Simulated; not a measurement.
The numbers below are computed, except where a source is named.
All-electron atom: Bk23+ in [Xe] 4f14 5d6.

Level of theory: Dirac Kohn-Sham, exchange-only PBE, spin-unpolarised, spherical densities, finite nucleus; open shells fill j = l - 1/2 first; Fermi nuclear charge, rms radius 5.82 fm (estimated from 0.836 A^(1/3) + 0.57 fm) (a radial shooting solver on a logarithmic mesh with Libxc functionals).

Energy parts (eV):
| part | energy |
|---|---|
| total | -870879.33 |
| kinetic | 1099544.90 |
| electron-nucleus | -2236814.90 |
| Hartree | 280040.65 |
| exchange | -13649.97 |

Orbitals (lengths in bohr, moments of r in powers of bohr; r(90%) holds 90 % of the orbital's charge):
| orbital | occ. | eigenvalue (eV) | r(90%) | <r^2> | small-component weight |
|---|---|---|---|---|---|
| 1s1/2 | 2 | -132256.1 | 0.0235 | 0.0002249 | 1.44e-01 |
| 2s1/2 | 2 | -25659.82 | 0.0827 | 0.003282 | 3.44e-02 |
| 2p1/2 | 2 | -24840.56 | 0.0712 | 0.002229 | 3.46e-02 |
| 2p3/2 | 4 | -19844.10 | 0.0857 | 0.003387 | 2.86e-02 |
| 3s1/2 | 2 | -6993.794 | 0.201 | 0.02125 | 1.19e-02 |
| 3p1/2 | 2 | -6612.954 | 0.193 | 0.01896 | 1.19e-02 |
| 3p3/2 | 4 | -5444.562 | 0.220 | 0.02499 | 1.01e-02 |
| 3d3/2 | 4 | -4840.896 | 0.196 | 0.01862 | 1.00e-02 |
| 3d5/2 | 6 | -4611.177 | 0.203 | 0.02021 | 9.57e-03 |
| 4s1/2 | 2 | -2229.425 | 0.419 | 0.09696 | 4.44e-03 |
| 4p1/2 | 2 | -2053.430 | 0.420 | 0.09586 | 4.34e-03 |
| 4p3/2 | 4 | -1738.250 | 0.472 | 0.1216 | 3.66e-03 |
| 4d3/2 | 4 | -1458.473 | 0.475 | 0.1189 | 3.45e-03 |
| 4d5/2 | 6 | -1401.298 | 0.490 | 0.1267 | 3.29e-03 |
| 4f5/2 | 6 | -1033.534 | 0.484 | 0.1152 | 2.96e-03 |
| 4f7/2 | 8 | -1017.791 | 0.491 | 0.1188 | 2.90e-03 |
| 5s1/2 | 2 | -894.3889 | 0.817 | 0.3795 | 1.61e-03 |
| 5p1/2 | 2 | -820.6276 | 0.842 | 0.3996 | 1.53e-03 |
| 5p3/2 | 4 | -732.0929 | 0.929 | 0.4888 | 1.32e-03 |
| 5d3/2 | 4 | -619.0443 | 0.993 | 0.5488 | 1.17e-03 |
| 5d5/2 | 2 | -603.9258 | 1.02 | 0.5766 | 1.12e-03 |

The highest occupied level is 5d5/2 at -603.93 eV. The electron density at the nucleus is 9.451e+06 e/bohr^3. Summed over all electrons, <r^2> = 11.01 bohr^2, which gives a Langevin (diamagnetic) susceptibility term of -8.72 x 10^-6 cm^3/mol. The density falls to 0.001 e/bohr^3 at r = 1.65 bohr. For comparison, the ionisation energy in NIST's Atomic Spectra Database is 621 eV (theoretical). In exact Kohn-Sham theory the highest level is minus the ionisation energy, but local and semilocal functionals leave it too shallow, through self-interaction and a potential that decays too fast; potentials with the right tail come closer.

Beside tabulated values, note that spin-unpolarised runs miss the spin-polarisation part of the exchange energy of open shells.

Time and hardware: the calculation behind this took 0.16 s of wall time on one thread (processor not recorded).
